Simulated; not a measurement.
Values are calculated unless marked as measured or tabulated.
Lr+, configuration [Rn] 5f13.5 7s2 7p0.5 (fractional occupations, a model configuration).

Code: a radial shooting solver on a logarithmic mesh with Libxc functionals. Model: scalar-relativistic Kohn-Sham, PBE, spin-polarised, spherical densities, point nucleus; open shells are filled with parallel spins first (spin-orbit coupling, left out, can overturn this in heavy ions).

Energy parts (Ry):
total: -75097.5777
kinetic: 94102.8061
electron-nucleus: -195383.1514
Hartree: 27347.3293
exchange-correlation: -1164.5617

Orbitals (lengths in bohr, moments of r in powers of bohr; r(90%) holds 90 % of the orbital's charge):
| orbital | occ. | eigenvalue (Ry) | r(90%) |
|---|---|---|---|
| 1s up | 1 | -11345.53 | 0.0214 |
| 1s down | 1 | -11345.53 | 0.0214 |
| 2s up | 1 | -2220.611 | 0.0751 |
| 2s down | 1 | -2220.611 | 0.0751 |
| 2p up | 3 | -1752.184 | 0.0761 |
| 2p down | 3 | -1752.184 | 0.0761 |
| 3s up | 1 | -580.6732 | 0.182 |
| 3s down | 1 | -580.6670 | 0.182 |
| 3p up | 3 | -454.0741 | 0.196 |
| 3p down | 3 | -454.0673 | 0.196 |
| 3d up | 5 | -364.5405 | 0.186 |
| 3d down | 5 | -364.5351 | 0.186 |
| 4s up | 1 | -157.9557 | 0.379 |
| 4s down | 1 | -157.9516 | 0.379 |
| 4p up | 3 | -116.8973 | 0.420 |
| 4p down | 3 | -116.8939 | 0.420 |
| 4d up | 5 | -82.76906 | 0.444 |
| 4d down | 5 | -82.76529 | 0.444 |
| 4f up | 7 | -48.93271 | 0.443 |
| 4f down | 7 | -48.92671 | 0.443 |
| 5s up | 1 | -37.69499 | 0.752 |
| 5s down | 1 | -37.67725 | 0.752 |
| 5p up | 3 | -24.43327 | 0.866 |
| 5p down | 3 | -24.41106 | 0.866 |
| 5d up | 5 | -12.57147 | 1.02 |
| 5d down | 5 | -12.54661 | 1.02 |
| 5f up | 7 | -1.78201 | 1.53 |
| 5f down | 6.5 | -1.75817 | 1.54 |
| 6s up | 1 | -6.11621 | 1.65 |
| 6s down | 1 | -6.09552 | 1.65 |
| 6p up | 3 | -3.02414 | 2.14 |
| 6p down | 3 | -3.00957 | 2.14 |
| 7s up | 1 | -0.95137 | 4.43 |
| 7s down | 1 | -0.92912 | 4.41 |
| 7p up | 0.5 | -0.50887 | 6.21 |
| 7p down | 0 | -0.48018 | 6.18 |

The highest occupied level is 7p up at -6.923 eV. Spin moment in Bohr magnetons: 1.

The run behind this took 0.85 s (wall time) on one thread (processor not recorded).
